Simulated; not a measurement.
The lowest singlet and triplet of N2 (SMILES N#N); geometries from B3LYP-D3(BJ)/def2-TZVP, each state relaxed from the structure named, with no frequency check.
Singlet (charge 0, multiplicity 1):
```xyz
2

N      0.00000     0.00000    -0.54546
N      0.00000     0.00000     0.54546
```
Triplet (charge 0, multiplicity 3):
```xyz
2

N      0.0000     0.0000    -0.6362
N      0.0000     0.0000     0.6362
```

```tsv
level	gap E(singlet) − E(triplet), adiabatic (eV)	cost
U-SVWN5/def2-TZVPP	-7.055	×0.4
R-PBE/def2-TZVPP	-6.501	×1
R-r2SCAN/def2-TZVPP	-6.301	×0.8
U-r2SCAN/def2-TZVPP	-6.301	×0.9
U-B3LYP/def2-TZVPP	-6.467	×0.8
R-PBE0/def2-TZVPP	-6.409	×0.6
U-wB97X-V/def2-TZVPP	-6.625	×2
R-CCSDT/cc-pVDZ	-5.873	-
R-CCSDT/cc-pVTZ	-6.161	-
R-CCSDT(Q)/cc-pVDZ	-5.768	×2
R-CCSDT(Q)/cc-pVTZ	-6.007	×30
SA-CASSCF(10,8)/cc-pVDZ	-6.156	-
SA-CASSCF(10,8)/cc-pVTZ	-6.298	-
SA-CASSCF(10,8)/cc-pVQZ	-6.317	-
SC-NEVPT2 on SA-CASSCF(10,8)/cc-pVDZ	-5.914	-
SC-NEVPT2 on SA-CASSCF(10,8)/cc-pVTZ	-6.147	-
FIC-NEVPT4(SD) on SA-CASSCF(10,8)/cc-pVDZ	-5.827	-
FIC-NEVPT4(SD) on SA-CASSCF(10,8)/cc-pVTZ	-6.089	-
FIC-MRCISD+Q on SA-CASSCF(10,8)/cc-pVDZ	-5.830	-
FIC-MRCISD+Q on SA-CASSCF(10,8)/cc-pVQZ	-6.186	-
```

The rows run from -7.055 (U-SVWN5/def2-TZVPP) to -5.768 eV (R-CCSDT(Q)/cc-pVDZ). The 4 U-functionals in def2-TZVPP without D3 or D4 span 0.754, from U-SVWN5 to U-r2SCAN.

A positive gap puts the triplet lower; no zero-point energy. R- takes a restricted singlet. U- takes an unrestricted singlet (broken symmetry where lower, unprojected). The triplet is unrestricted in single-reference levels. Active spaces average the two states. The A 3Σu+ state needs two π→π* determinants of equal weight, so the single determinant used by the functionals, and as the reference of coupled cluster, is not a pure 3Σu+ state.

Correlated levels freeze the cores.

Doubts at one or more of the structures used: other coupled-cluster roots lie near (R-CCSDT/cc-pVDZ, R-CCSDT/cc-pVTZ, R-CCSDT(Q)/cc-pVDZ, R-CCSDT(Q)/cc-pVTZ); a spin-contaminated determinant (R-CCSDT/cc-pVDZ, R-CCSDT/cc-pVTZ, R-CCSDT(Q)/cc-pVDZ, R-CCSDT(Q)/cc-pVTZ); T1 above 0.05 (R-CCSDT/cc-pVDZ, R-CCSDT/cc-pVTZ, R-CCSDT(Q)/cc-pVDZ, R-CCSDT(Q)/cc-pVTZ).

The values were computed with an electronic-structure code.

Costs are rough ratios of core time to R-PBE/def2-TZVPP (about 6 s over the structures, on one shared machine); a dash marks a level with no comparable run of its own. 

Measured: 1Σg+ below A 3Σu+ by 50203.6 cm-1 = 143.5 kcal/mol (between the minima) [Huber and Herzberg (1979), NIST Chemistry WebBook].
